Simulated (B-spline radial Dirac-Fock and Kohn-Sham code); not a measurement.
Atomic SCF run for Am⁴⁺

ΔSCF core binding energies without Breit or QED terms, calculated with an atomic code on a B-spline grid.

Input (task.json):

```json
{"items": [{"Z": 95, "q": 4, "cfg": [[1, 0, 2], [2, 0, 2], [2, 1, 6], [3, 0, 2], [3, 1, 6], [3, 2, 10], [4, 0, 2], [4, 1, 6], [4, 2, 10], [4, 3, 14], [5, 0, 2], [5, 1, 6], [5, 2, 10], [5, 3, 5], [6, 0, 2], [6, 1, 6]], "A": 243, "rrms": 5.9048, "do": "settings", "holes": ["K", "L3", "M5"],
  "settings": [{"rel": "dirac", "method": "hf", "nuc": "fermi", "radius_factor": 1.0, "rmax": 45.0, "h": 0.3, "order": 8, "points": 10, "c_factor": 1.0, "maxit": 60, "damp": 0.5, "ndamp": 3, "tol": 1e-08}]}]}
```

Command: `python xray2_run.py task.json out`

Ground-state iterations:

```
iter   energy (Ha)        error
   1   -30463.48483074  4.16e+00
   2   -30475.45487248  5.05e-01
   3   -30478.82629798  1.53e-01
   4   -30479.12617993  5.86e-02
   5   -30479.15869729  1.93e-02
   6   -30479.16340453  5.05e-03
   7   -30479.16381219  1.15e-03
   8   -30479.16383019  2.35e-04
   9   -30479.16383101  9.74e-06
  10   -30479.16383101  1.78e-06
  11   -30479.16383101  2.65e-08
```

The ground state converged in 11 iterations, with total energy -30479.16383 Ha, virial ratio 1.80386 and highest orbital energy -51.17 eV. ΔSCF binding energies: K (1s) 125845.8 eV, L3 (2p3/2) 18626.8 eV, M5 (3d5/2) 3953.5 eV.
